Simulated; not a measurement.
PBE against PBE0 for Al(Me)F2. Each level is taken at its own relaxed geometries (where no basis is named, def2-TZVP; DFT functionals carry a dispersion term only where D3 is named).

The structure compared is the lowest at PBE0 among those that both levels reach and that pass the checks made (modes over 15 cm⁻¹, clear bonding, no singlet with degenerate open orbitals and, where defined, T1 under 0.022 for singlets or 0.03 for open shells and <S²> within 0.1 of the pure value). Its geometry at PBE0:

```xyz
7

Al     0.7963     0.6366     0.0306
C     -0.7156    -0.5553    -0.0318
H     -0.4959    -1.4233    -0.6596
H     -1.6046    -0.0614    -0.4274
H     -0.9476    -0.9370     0.9663
F      0.7142     2.1928    -0.4935
F      2.2531     0.1478     0.6155
```
Charge 0, spin multiplicity 1.

```tsv
quantity	PBE	B3LYP (VWN5)	PBE0	PBE − PBE0
mean C–Al bond of the singlet (Å)	1.938	1.933	1.926	+0.012
mean C–H bond of the singlet (Å)	1.100	1.092	1.093	+0.007
mean F–Al bond of the singlet (Å)	1.663	1.650	1.644	+0.019
highest mode of the singlet (cm⁻¹)	3073	3115	3150	-77
harmonic zero-point energy of the singlet (kcal/mol)	24.82	25.43	25.55	-0.73
```

Singlets are unrestricted at PBE, B3LYP (VWN5), PBE0. Only some starts were tried; other isomers or loose complexes may lie lower. Multiplicity 3 is left out (loose pieces at PBE0). Multiplicity 5 is left out (unconverged or unlike at the two levels, or too high above the lowest end found). Modes are matched by rank, not by symmetry. 

PBE0 is itself an approximate functional, so these are differences between two approximations. Differences are taken before rounding.
Bonds are judged by distance (1.2 times the sum of covalent radii, 1.32 for bridging hydrogen, 1.5 where pieces are held stiffly; atoms across a flat four-ring of two O, N, S or halogen bridges, and doubly bridged s-block atoms, are not joined).
